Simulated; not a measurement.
Reactions of `C[SiH2][SiH](C)F`.

Computed with an electronic-structure code on PBE0-D4/def2-TZVP structures; ΔE is electronic, products minus reactants. CCSD(T)/CBS adds triple-zeta CCSD(T) − MP2 to the extrapolated MP2 energy (def2 sets, frozen cores). This one scheme is used for every species. Functionals use def2-TZVPP. B3LYP here is the variant with VWN-RPA as its local correlation; programs differ in this. No spin–orbit coupling; open shells (•) take unrestricted orbitals. def2 core potentials past Kr. For In outer-core shells are correlated without core-valence functions, which leaves a few kJ/mol of doubt a bond. Each species was taken in one conformer, which may not be the lowest. Close contacts that the SMILES don't draw, and that count in the energies: In···O 2.43 Å in `OB(O)[O][InH2]`.

```
                                                                   reaction  CCSD/CBS(def2) (eV)  r2SCAN-D4 (eV)  B3LYP-D4 (eV)  CCSD(T)/CBS(def2) (eV)
                   `C[SiH2][SiH](C)F` + `FBF` → `C[SiH2]B(F)F` + `C[SiH2]F`                 0.15            0.17           0.18                    0.16
  `C[SiH2][SiH](C)F` + `O[SiH2]B(O)F` → `C[SiH](F)[SiH2]F` + `CB(O)[SiH2]O`                 0.10            0.15           0.13                    0.11
       `C[SiH2][SiH](C)F` + `C[BH][InH2]` → `C[SiH](F)[InH2]` + `CB[SiH2]C`                -0.13           -0.13          -0.14                   -0.13
        `C[SiH2][SiH](C)F` + `NCN[SiH3]` → `C[SiH2][SiH](F)[SiH3]` + `CNCN`                 1.30            1.22           1.23                    1.28
                                     `C[SiH2][SiH](C)F` → `C[SiH2][SiH2]CF`                 2.57            2.51           2.46                    2.56
                    `C[SiH2][SiH](C)F` + `OCF` → `C[SiH](F)OCF` + `C[SiH3]`                -1.29           -1.22          -1.24                   -1.26
`C[SiH2][SiH](C)F` + `[CH3][AlH][OH]` → `[CH3][AlH][O][SiH2]C` + `C[SiH2]F`                -1.34           -1.23          -1.28                   -1.29
`C[SiH2][SiH](C)F` + `OB(O)[O][InH2]` → `C[SiH2]OB(O)O` + `C[SiH](F)[InH2]`                -0.53           -0.49          -0.60                   -0.47
                         `C[SiH2][SiH](C)F` → `[CH3]`• + `C[SiH](F)[SiH2]`•                 3.79            3.56           3.70                    3.88
                           `C[SiH2][SiH](C)F` + H₂ → `C[SiH2][SiH2]C` + H–F                 1.13            1.22           1.19                    1.13
```

Largest T1 diagnostic: 0.014, for `OB(O)[O][InH2]`.

Wall-clock times of runs on species here (2 to 14 atoms): PBE0-D4/def2-TZVPP single point (26 runs), 0.05 to 4.3 s each on 2 to 4 threads, plus one NVIDIA H100 GPU for 2 of the runs; B3LYP-D4/def2-TZVPP single point (26 runs), 0.1 to 7 s each on 2 to 4 threads, plus one NVIDIA H100 GPU for 2 of the runs; PBE0-D4/def2-TZVP relaxation (26 runs), 0.15 s to 1.7 min each on 2 to 4 threads, plus one NVIDIA H100 GPU for 2 of the runs; PBE0-D4/def2-TZVP vibrational analysis (19 runs), 0.15 s to 4 min each on 2 to 4 threads. They ran on various AMD EPYC, Arm Neoverse and Intel Xeon processors (where recorded). Some hosts and some GPUs were shared, and the program was a development build.
